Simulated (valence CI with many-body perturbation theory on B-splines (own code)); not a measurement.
Questions on Bh¹⁰²⁺

Level of theory: valence CI with perturbative core correlation (CI+MBPT): three valence electrons over a frozen Dirac-Fock core [He], a basis of 9 s, 9 p, 8 d, 6 f, 3 g, 1 h functions for each j, with the one-electron correlation potential Σ1, the two-electron term Σ2, the three-electron term Σ3, Breit, model QED; selected CI, second order for the rest, scaled by the run's own slope (own B-spline code, finite nucleus).

The last digits are not significant, and no measured levels were compared; by estimate large intervals hold to a few tenths of a per cent, small ones and those within an open d or f shell to about a per cent.

Levels are named by their leading jj configuration (3d3/2^4 stands for four electrons in 3d with j = 3/2), which in mixed levels can hold well under half, so a name can repeat and another be missing.

Rates and lifetimes use the calculated energies. Strong lines usually hold to 10 to 20 %, long lifetimes can be off by a factor of two.

(1) What is the ground level?

(2) Name the longest-lived excited levels whose lifetime is computed, and their main decay.

(3) Among levels below 2312.8 Ry, which E1 lines absorb most strongly from the ground level?

(4) How well does LS coupling describe the low levels?

(5) What are the static dipole polarisabilities of the lowest levels?

(6) Where does the other parity begin?

(7) What is the ionisation energy?

## Answers

(1) (2s^2 2p1/2) J=1/2, composition 100 % 2s²2p ²P°, g = 0.540.

(2) (2s 2p1/2^2) J=1/2 at 37.6 Ry lives 17.3 ps, mostly by E1 to (2s^2 2p1/2) J=1/2; (2s 2p1/2 2p3/2) J=5/2 at 680.9 Ry lives 7.15 ps, mostly by E2 to (2s 2p1/2^2) J=1/2.

(3) to (2s^2 3d3/2) J=3/2 at 0.04137 nm, f = 0.413; to (2s 2p1/2 2p3/2) J=3/2 at 0.1318 nm, f = 0.362; to (2s 2p1/2 2p3/2) J=1/2 at 0.1318 nm, f = 0.187.

(4) Among the lowest 20 levels the leading LS term, summed over configurations, holds 77 % on average. For single configurations the figures are 76 % in LS and 99 % in jj coupling. Terms mix most in the J = 1/2 level at 37.6 Ry, where the leading one holds 46 %.

(5) (2s^2 2p1/2) J=1/2 2.01e-05 bohr³, of which the core gives 3.01e-08.

(6) At (2s 2p1/2^2) J=1/2, 37.6 Ry.

(7) 46871 eV; NIST lists 46900 ± 500 eV (theoretical).

Run time: the run behind this needed 7 s of wall time on one thread of Intel Xeon 6975P-C (Granite Rapids). The host was shared, so the time is rough.
